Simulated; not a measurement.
Species: B III. Configuration: [He] 2s1. All-electron calculation, scalar-relativistic Kohn-Sham, r2SCAN, spin-polarised, spherical densities, finite nucleus; open shells are filled with parallel spins first; meta-GGA in the generalised Kohn-Sham scheme; Fermi nuclear charge, rms radius 2.406 fm. Program: a radial shooting solver on a logarithmic mesh with Libxc functionals.

Local quantities along the radius. ELF = 1/(1 + alpha^2) is the electron localisation function; alpha = (tau - tau_W)/tau_unif compares the Pauli kinetic energy density with that of the uniform gas (summed over spins); -r V(r) is the screened charge that the Kohn-Sham potential of spin up presents (atomic units); r v_xc is r times the local exchange-correlation potential of spin up (hartree bohr, multiplicative part alone). tau is taken from the large components.

r (bohr)    ELF       alpha  -r V(r)    r v_xc
0.01501   1.000   1.671e-06    4.946  -0.09947
0.01833   1.000   2.571e-06    4.927   -0.1141
0.02239   1.000   3.997e-06    4.904   -0.1315
0.02735   1.000   6.284e-06    4.875   -0.1520
0.0334    1.000  0.00001002    4.839   -0.1762
0.0408    1.000  0.00001624    4.795   -0.2045
0.04983   1.000  0.00002684    4.742   -0.2370
0.06086   1.000  0.00004544    4.677   -0.2740
0.07434   1.000  0.00007918    4.598   -0.3153
0.0908    1.000   0.0001429    4.505   -0.3605
0.1109    1.000   0.0002690    4.396   -0.4084
0.1355    1.000   0.0005334    4.271   -0.4572
0.1654    1.000    0.001126    4.133   -0.5043
0.2021    1.000    0.002568    3.983   -0.5463
0.2468    1.000    0.006430    3.827   -0.5798
0.3015    1.000     0.01804    3.675   -0.6051
0.3682    0.997     0.05785    3.556   -0.6452
0.4497    0.957      0.2131    3.473   -0.6996
0.5493    0.534      0.9347    2.943   -0.2893
0.6709    0.083       3.320    2.913   -0.3687
0.8195    0.058       4.034    2.867   -0.4290
1.001     0.458       1.088    3.143   -0.8125
1.222     0.956      0.2138    2.836   -0.6097
1.493     0.999     0.03697    2.804   -0.6687
1.824     1.000    0.006153    2.723   -0.6555
2.228     1.000   0.0009555    2.615   -0.5887
2.721     1.000   0.0001319    2.470   -0.4625
3.323     1.000  0.00001552    2.256   -0.2542
4.059     1.000   1.510e-06    1.871    0.1296
4.957     1.000   1.152e-07    1.409    0.5907

On this mesh the ELF has minima near r = 0.74 bohr, which separate the shells.

Self-consistent cycle (total energy in hartree, residual of the potential): 1: -23.373447, 1e+00; 2: -23.404411, 1e+00; 3: -23.431831, 1e-01; 4: -23.432033, 8e-02; 5: -23.432182, 1e-02; 6: -23.432184, 2e-03; 7: -23.432184, 5e-04; 8: -23.432184, 2e-04; 9: -23.432184, 1e-04; 10: -23.432184, 8e-05; 11: -23.432184, 1e-04; 12: -23.432184, 6e-05; 13: -23.432184, 2e-05; 14: -23.432184, 1e-05; 15: -23.432184, 2e-05; 16: -23.432184, 4e-06; 17: -23.432184, 4e-06; 18: -23.432184, 2e-06; 19: -23.432184, 7e-07.

Cost: the calculation behind this needed 0.14 s (wall time) on one thread of Arm Neoverse N1. The host was shared with other jobs.
